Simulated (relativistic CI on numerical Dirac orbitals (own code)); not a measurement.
Radial Dirac CI calculation of Pd III.

Command:

```sh
python run_levels.py task.json out
```

Input:

```
atom Pd  Z=46  charge=2  electrons=44
nucleus A=106  rms_radius_fm=4.5318
hamiltonian dirac-coulomb  breit=on  qed=on  c_scale=1
orbitals kli  potential=per-configuration
slater_scale 1
correlation none
mixing on
grid step=0.0125 r_max=49.7
scf mixing=0.4 start=green max_iterations=150 tolerance=1e-10 node_fill=0.05
configurations
  [Kr] 4d8
end
```

Output:

```
SCF 1: [Kr] 4d8
 iter      energy (Ha)   residual   last orbital (Ha)
    1     -5029.087998   2.05e+00     -2.59404
    2     -5042.191949   6.32e-01     -1.48245
    3     -5043.390022   1.37e-01     -1.20327
    4     -5043.441739   8.00e-02     -1.30583
    5     -5043.458621   2.51e-02     -1.26308
    6     -5043.459062   1.33e-03     -1.23434
    7     -5043.459180   2.02e-04     -1.23567
    8     -5043.459210   5.21e-05     -1.23589
    9     -5043.459206   2.02e-06     -1.23583
   10     -5043.459206   9.57e-07     -1.23582
   11     -5043.459206   3.79e-08     -1.23583
   12     -5043.459206   2.67e-09     -1.23583
   13     -5043.459206   1.92e-11     -1.23583
orbital energies (Ha): 3p3/2 -19.8734  3d3/2 -13.3119  3d5/2 -13.1087  4s -4.2846  4p1/2 -3.1393  4p3/2 -2.9776  4d3/2 -1.2547  4d5/2 -1.2358
configuration averages (Ha): Dirac-Coulomb, Breit, QED
  4d8                          -5043.459206    3.314765    2.213775
levels: no., configuration, term, J, E (cm-1), weight
   1 4d8                    3F   4                0.0  1.00
   2 4d8                    3F   3             3055.7  1.00
   3 4d8                    3F   2             4712.6  0.94
   4 4d8                    1D   2            13310.4  0.53
   5 4d8                    3P   1            17269.3  1.00
   6 4d8                    3P   2            17584.6  0.57
   7 4d8                    3P   0            17585.3  0.99
   8 4d8                    1G   4            21283.6  1.00
   9 4d8                    1S   0            49948.0  0.99
lowest total energy -5037.982337 Ha
end: converged
```

Against the reference input this run has: SCF tolerance 1e-10. The reference run ends at -5037.982337 Ha with Breit and QED terms. The change (SCF tolerance 1e-10) leaves the energy and the levels as they were.

With so few configurations and no correlation, terms lie too far apart (by 10 to 50 % or more near neutrality), their order can be wrong, and levels of other configurations are missing. Terms and fine structure of an open d or f shell near neutrality can be off by tens of per cent either way.
